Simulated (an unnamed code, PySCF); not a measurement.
Gas-phase reaction (SMILES): [SiH3]CC[SiH3] + 3 [H][H] (H2) → 2 C (CH4) + 2 [SiH4] (SiH4); energy of full hydrogenation.

Each molecule is optimised on its own at B3LYP-D3(BJ)/def2-TZVP (unnamed code), one conformer each, not searched for the lowest. Valence correlation only, unless marked. No spin-orbit coupling. Non-relativistic. Basis-set limits of correlation are two-point, X^-3; Hartree-Fock from the larger set. Thermal terms are rigid-rotor harmonic-oscillator values from B3LYP-D3(BJ) frequencies (unnamed code or PySCF) at 298.15 K and 1 atm. 1 Eh = 627.5095 kcal/mol.

| species | E, CCSD(T)/CBS(cc-pV(T+d)Z,cc-pV(Q+d)Z) (unnamed code) (Eh) | E, wB97X-V/def2-TZVPD (unnamed code) (Eh) | H - E (Eh) |
|---|---|---|---|
| [SiH3]CC[SiH3] | -660.25770 | -661.13973 | 0.11341 |
| [H][H] (H2) | -1.17450 | -1.17238 | 0.01336 |
| C (CH4) | -40.45816 | -40.51531 | 0.04840 |
| [SiH4] (SiH4) | -291.45815 | -291.83995 | 0.03520 |

Task: Work out ΔE and ΔH at 298.15 K at the first level, then ΔH at the second.

Result: 
1. ΔE = [2×(-40.45816) + 2×(-291.45815)] - [(-660.25770) + 3×(-1.17450)] = -0.05142 Eh = -32.3 kcal/mol at CCSD(T)/CBS(cc-pV(T+d)Z,cc-pV(Q+d)Z).
2. The terms H - E add up to 0.01371 Eh, so ΔH = (-0.05142 + (0.01371))×627.5095 = -23.7 kcal/mol.
3. At wB97X-V/def2-TZVPD the same steps give ΔE = -33.7 and ΔH = -25.1 kcal/mol, a shift of -1.4 from the first level.
4. These values are not checked against measurement here, since the tables used lack a sound gas-phase enthalpy of formation for at least one species.
